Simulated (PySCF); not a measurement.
The same groups moved round the core (propene cyano+silyl). All species are isolated molecules in the gas phase. One relaxed conformer stands for each flexible species; it need not be the lowest. Strings in code marks are SMILES.

The four lowest singlet excitations (Tamm–Dancoff). These are B3LYP-D3(BJ)/def2-TZVP run with PySCF 2.14.0 values and carry that method's errors. B3LYP has the VWN-RPA correlation part, as in Gaussian. Excitations are Tamm–Dancoff values on a coarser integration grid. The basis has no diffuse functions, so Rydberg states are missing or too high.

```csv
state,energy (eV),wavelength (nm),oscillator strength
S1,5.81,214,0.001
S2,6.23,199,0.375
S3,6.56,189,0.000
S4,6.93,179,0.006
```

### Question
Which member gives these states?
A. `C/C([SiH3])=C\C#N`
B. `N#CC/C=C\[SiH3]`
C. `C=C[C@@H]([SiH3])C#N`
D. `C/C=C(/[SiH3])C#N`

### Answer
D, `C/C=C(/[SiH3])C#N`
